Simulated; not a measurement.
Reading a saddle point

A first-order saddle point of CH$_{5}$BFNO, closed shell, PBE0-D4/def2-TZVP, with one imaginary mode of 958i cm⁻¹:

```tsv
atom	x (Å)	y (Å)	z (Å)
B1	-0.9501	0.5941	-0.3351
O2	-0.2475	-0.6230	0.3029
C3	1.0098	-0.4336	0.9565
N4	-0.9017	0.2330	-1.6225
H5	-0.2242	-0.8308	-0.7741
F6	-1.3285	1.5391	0.5157
H7	1.4014	-1.4101	1.2365
H8	0.8384	0.1656	1.8496
H9	1.7096	0.0789	0.2918
H10	-1.3071	0.6866	-2.4214
```

Basis: def2-TZVPP and def2-QZVPP; cores frozen in the correlated methods. Extrapolation: Hartree–Fock as exp(−7.88 √X), correlation as X^−2.97.

Problem. Which contacts change along the imaginary mode, and what lies on either side? (A judgement: the text doesn't fix the answer.)

Solution. Computed: The step is CH₅BFNO ([CH3][O][B]([NH2])[F]) → BNHF ([NH][B][F]) + CH₄O ([CH3][OH]) (still joined by a long B–O bond), with the molecules in contact on both sides. Shortening one way: O2–H5; lengthening the same way: B1–O2, N4–H5.
| pair | one side (Å) | saddle (Å) | other side (Å) |
| --- | --- | --- | --- |
| O2–H5 | 2.65 | 1.10 | 0.98 |
| B1–O2 | 1.36 | 1.54 | 1.59 |
| N4–H5 | 1.00 | 1.52 | 2.07 |

Problem. Which side is lower, and how far does the saddle lie above each? (Judge from chemistry; the value comes from the calculation.)

Solution. By the calculation: The side with B1–O2, N4–H5 short is lower by 64.41 kcal/mol; the saddle lies 68.70 kcal/mol above it and 4.29 kcal/mol above the other (CCSD(T) at an estimated basis limit (MP2 extrapolated from triple and quadruple zeta, plus CCSD(T) − MP2 in triple zeta); electronic energies).

T1 diagnostic: at most 0.014.

Labels in which every atom is bracketed show which atoms are joined, not bond orders.

For scale, one of the runs: CCSD(T)/def2-TZVPP, 225 basis functions, launched by `dft run in.yaml --threads 4 --pin off --events-out ev --progress --plain --max-ram 9574MiB`. Hardware: 4 CPU threads of an Arm Neoverse V1, shared host. Wall time 90 s; peak host memory 4 GiB.
